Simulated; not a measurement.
Saddle point of C$_{2}$H$_{7}$AlClN, singlet (C₂H₇AlClN ([CH3][NH][Al]([CH3])[Cl]) → CH₂AlCl ([CH2][Al][Cl]) + CH₅N ([CH3][NH2]) (still joined by a long Al–N bond); bonds formed: N2–H5; bonds broken: C4–H5; bonds weakened to dative contacts: Al1–N2), PBE0-D4/def2-TZVP structure:

Al1  (-1.230, 0.233, 0.668)
N2  (-0.021, -0.512, -0.633)
C3  (1.160, -1.225, -0.159)
C4  (-0.678, 1.916, 0.131)
H5  (0.149, 0.724, -0.523)
Cl6  (-1.840, -1.080, 2.189)
H7  (-0.337, -0.863, -1.528)
H8  (0.924, -2.237, 0.178)
H9  (1.932, -1.278, -0.930)
H10  (1.581, -0.681, 0.693)
H11  (-1.044, 2.213, -0.860)
H12  (-0.595, 2.788, 0.775)
(Å)

Energies are electronic, without zero-point energy. Barriers and step energies count from the start structure reached by relaxing down the imaginary mode; all methods use the PBE0-D4 structures, on which another method's saddle can fall below an end. Program: an electronic-structure code. Basis: def2-TZVPP, with def2-QZVPP for the basis limit. Cores are frozen in the correlated methods. B3LYP uses VWN-RPA correlation. Extrapolation: Hartree–Fock as exp(−7.88 √X), correlation as X^−2.97.

| method | barrier (kcal/mol) | step energy (kcal/mol) |
| --- | --- | --- |
| SPW92 | 59.78 | 51.11 |
| PBE-D4 | ? | 51.87 |
| BLYP-D4 | 67.24 | 52.47 |
| r2SCAN-D4 | 68.51 | 54.17 |
| B97M-V | 71.94 | 54.71 |
| PBE0-D4 | ? | 54.39 |
| B3LYP-D4 | 71.22 | 54.62 |
| r2SCAN0-D4 | 71.79 | 55.74 |
| BHLYP-D4 | 77.17 | 57.25 |
| CAM-B3LYP-D4 | 73.74 | 56.54 |
| wB97X-V | 74.25 | 56.81 |
| wB97M-V | 72.40 | 55.20 |
| B2PLYP | 72.37 | 55.05 |
| PBE-QIDH | 72.52 | 55.88 |
| RPA on PBE | 71.26 | 52.67 |
| HF | ? | 60.03 |
| MP2 | 71.47 | 54.93 |
| CCSD | 75.45 | 55.26 |
| CCSD(T) | 72.45 | 53.78 |

(1) Fill in the withheld barriers. (To be estimated.)

No T1 diagnostic of these runs exceeds 0.013.

## Answers

(1) By the calculation: PBE-D4 64.09; PBE0-D4 69.15; HF 87.39 kcal/mol. Each is the energy of the saddle less that of the start structure, by the same method.

For comparison, the barrier by CCSD(T) at an estimated basis limit (MP2 extrapolated from triple and quadruple zeta, plus CCSD(T) − MP2 in triple zeta) is 72.40 kcal/mol.

Labels in which every atom is bracketed show which atoms are joined, not bond orders.

For scale, one of the runs: CCSD(T)/def2-TZVPP, 275 basis functions, launched by `dft run in.yaml --threads 8 --pin off --events-out ev --progress --plain --max-ram 19148MiB`. Hardware: 8 CPU threads of an Arm Neoverse V1, shared host. Wall time 2.1 min; peak host memory 7.3 GiB.
